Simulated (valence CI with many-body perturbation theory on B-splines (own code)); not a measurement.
**Level structure of No21+**

Computed by relativistic CI+MBPT: three valence electrons over a frozen Dirac-Fock core [Xe] 4f14 5d10, a basis of 7 s, 7 p, 7 d, 7 f, 4 g, 2 h functions for each j, with the one-electron correlation potential Σ1 (screened to all orders), the two-electron term Σ2, the three-electron term Σ3, Breit, model QED; selected single and double excitations, second order for the rest, scaled by the run's own slope (own B-spline code, finite nucleus).

No measured spectrum was set against this ion. As an estimate, terms of the open shell hold to a few per cent of their energy, and close levels can change places; configurations with another count of f electrons can be misplaced by thousands of cm⁻¹. Excitations out of the core, of the other parity, are not computed and may begin above about 123 eV (a cautious bound); beyond it only levels of the ground parity were kept, without lifetimes.

Levels 91 to 135 of 199, with energies above the lowest level, (5f5/2 6s^2) J=5/2. "Leading %" is the weight of the configuration and term that name the level; weights of strongly mixed levels are sums over their largest components and can fall short. In the jj column 3d3/2^4 stands for four electrons in 3d with j = 3/2. Lifetimes count E1, E2, E3, M1 and M2 decay at the calculated energies, and are blank where another channel may lead or the interval is too uncertain; long ones can be off by a factor of two.

```tsv
No.	Configuration	Term	J	E (eV)	Leading %	Leading jj	g	Lifetime
91	5f²6p	⁴G°	11/2	56.456	45	5f5/2 5f7/2 6p1/2 (60 %)	1.160	92.8 ps
92	5f²6p	⁴P°	1/2	56.888	45	5f5/2 5f7/2 6p1/2 (99 %)	1.690	100 ps
93	5f²6p	²F°	5/2	57.206	30	5f5/2 5f7/2 6p1/2 (92 %)	1.088	93.5 ps
94	5f²6p	⁴D°	3/2	58.601	39	5f5/2 5f7/2 6p1/2 (96 %)	1.302	91.5 ps
95	5f²6p	²F°	7/2	58.606	32	5f7/2^2 6p1/2 (99 %)	1.192	93.8 ps
96	5f²6p	²H°	11/2	59.118	46	5f7/2^2 6p1/2 (60 %)	1.056	93.9 ps
97	5f²6p	²G°	9/2	59.304	34	5f7/2^2 6p1/2 (99 %)	1.083	94.5 ps
98	5f²6p	²K°	13/2	59.640	38	5f7/2^2 6p1/2 (80 %)	1.046	94.5 ps
99	6s²6p	²P°	3/2	59.790	99	6s^2 6p3/2 (99 %)	1.332	9.19 ns
100	5f²6p	²P°	3/2	61.166	30	5f7/2^2 6p1/2 (95 %)	1.391	93.2 ps
101	5f²6p	²F°	5/2	61.522	35	5f7/2^2 6p1/2 (95 %)	1.119	94.3 ps
102	5f²6p	²P°	1/2	66.364	84	5f7/2^2 6p1/2 (91 %)	0.662	92.2 ps
103	5f6s6p	⁴F	7/2	71.584	42	5f5/2 6s 6p3/2 (98 %)	1.137	743 ps
104	5f6s6p	⁴F	5/2	71.786	48	5f5/2 6s 6p3/2 (100 %)	1.046	229 ps
105	5f6s6p	⁴D	3/2	72.516	62	5f5/2 6s 6p3/2 (100 %)	0.923	401 ps
106	5f6p²	²F°	5/2	72.705	39	5f5/2 6p1/2^2 (98 %)	0.852	38.7 ps
107	5f6s6p	⁴G	9/2	72.953	52	5f5/2 6s 6p3/2 (84 %)	1.193	197 ns
108	5f6s6p	⁴D	1/2	73.136	100	5f5/2 6s 6p3/2 (100 %)	-0.005	208 ns
109	5f6s6p	²F	5/2	75.638	60	5f5/2 6s 6p3/2 (72 %)	0.967	9.44 ps
110	5f6s6p	⁴G	11/2	75.943	100	5f7/2 6s 6p3/2 (100 %)	1.272	382 ns
111	5f6s6p	²F	7/2	76.127	43	5f7/2 6s 6p3/2 (97 %)	1.212	215 ps
112	5f6s6p	²G	9/2	76.439	57	5f7/2 6s 6p3/2 (84 %)	1.203	437 ps
113	5f6s6p	²G	7/2	77.233	71	5f5/2 6s 6p3/2 (96 %)	0.947	7.01 ps
114	5f6p²	²F°	7/2	77.374	34	5f7/2 6p1/2^2 (98 %)	1.144	37.7 ps
115	5f6s6p	²D	3/2	77.424	61	5f5/2 6s 6p3/2 (70 %)	0.825	9.38 ps
116	5f6s6p	²F	5/2	77.691	45	5f7/2 6s 6p3/2 (73 %)	1.054	24.9 ps
117	5f6s6p	²D	3/2	79.230	96	5f7/2 6s 6p3/2 (71 %)	0.811	22.3 ps
118	5f6s6p	²F	7/2	80.319	65	5f7/2 6s 6p3/2 (97 %)	1.108	7.00 ps
119	5f6s6p	²G	9/2	81.129	82	5f7/2 6s 6p3/2 (98 %)	1.129	6.99 ps
120	5f6s6p	²D	5/2	81.735	78	5f7/2 6s 6p3/2 (97 %)	1.179	6.75 ps
121	5f²6p	⁴H°	7/2	88.016	36	5f5/2^2 6p3/2 (98 %)	0.866	10.6 ps
122	5f²6p	⁴H°	9/2	88.258	34	5f5/2^2 6p3/2 (95 %)	0.913	10.8 ps
123	5f²6p	⁴I°	11/2	89.476	33	5f5/2^2 6p3/2 (90 %)	1.013	11.0 ps
124	5f²6p	⁴G°	5/2	89.497	73	5f5/2^2 6p3/2 (98 %)	0.672	10.1 ps
125	5f²6p	⁴D°	1/2	89.702	71	5f5/2^2 6p3/2 (96 %)	0.213	10.3 ps
126	5f²6p	⁴F°	3/2	89.720	34	5f5/2^2 6p3/2 (93 %)	0.847	10.5 ps
127	5f²6p	⁴G°	7/2	90.828	28	5f5/2^2 6p3/2 (88 %)	1.009	10.7 ps
128	5f²6p	⁴F°	5/2	90.945	42	5f5/2^2 6p3/2 (81 %)	0.995	10.5 ps
129	6s6p²	⁴P	3/2	91.549	90	6s 6p1/2 6p3/2 (99 %)	1.652	642 ps
130	5f²6p	⁴G°	9/2	91.807	40	5f5/2 5f7/2 6p3/2 (99 %)	1.049	10.7 ps
131	5f²6p	²H°	11/2	91.929	36	5f5/2 5f7/2 6p3/2 (94 %)	1.082	10.9 ps
132	5f²6p	⁴I°	13/2	92.483	67	5f5/2 5f7/2 6p3/2 (94 %)	1.123	10.8 ps
133	5f²6p	⁴D°	3/2	92.957	58	5f5/2 5f7/2 6p3/2 (95 %)	1.026	10.5 ps
134	5f²6p	⁴G°	7/2	92.978	39	5f5/2 5f7/2 6p3/2 (98 %)	1.049	10.5 ps
135	5f²6p	⁴G°	11/2	93.118	39	5f5/2 5f7/2 6p3/2 (86 %)	1.108	10.9 ps
```

Timing: the calculation behind this needed 2.7 min (wall time) on one thread of Intel Xeon at 2.3 GHz. The host was shared with other jobs, which can slow a run.
